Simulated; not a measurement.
A made-up structure of C₂H₅BSi, singlet:

```csv
atom,x (Å),y (Å),z (Å)
B1,0.1163,1.5764,-0.9540
C2,0.0623,0.1578,-1.7293
Si3,-0.0294,-0.4769,0.1022
C4,-0.1356,-1.5246,1.6730
H5,0.1936,2.8947,-1.1111
H6,0.0568,1.3296,0.5285
H7,0.0780,-0.2031,-2.8779
H8,-0.1997,-2.7325,1.5944
H9,-0.1421,-1.0215,2.7741
```

It is relaxed with PBE-D4/def2-SVP and then PBE0-D4/def2-TZVP. Atoms count as bonded within 1.22 times the sum of their covalent radii (H–H: 0.88 Å). The end point is not checked to be a true minimum.

**Question.** Does its bonding change? (A judgement: the text doesn't fix the answer.)

**Answer.** By the calculation: Yes. Formed: B1–H6, Si3–H6; broken: none.

Where it ends: The first stage lowers the energy by 1.99 eV in 7 steps. It ends as C₂H₅BSi ([CH2][Si]12[H][BH]1[CH]2):
B1  (0.104, 1.408, -0.852)
C2  (0.056, 0.141, -1.544)
Si3  (-0.026, -0.426, 0.091)
C4  (-0.121, -1.361, 1.494)
H5  (0.172, 2.585, -0.992)
H6  (0.051, 1.187, 0.472)
H7  (0.069, -0.182, -2.569)
H8  (-0.178, -2.440, 1.423)
H9  (-0.127, -0.912, 2.477)
(Å)

Labels in which every atom is bracketed show which atoms are joined, not bond orders.

For scale, one of the runs: PBE0-D4/def2-TZVP relaxation, 160 basis functions, launched by `dft run in.yaml --threads 2 --pin off --events-out ev --progress --plain --max-ram 4352MiB`. Hardware: 2 CPU threads of an Arm Neoverse V2, shared host. Wall time about 25 s.
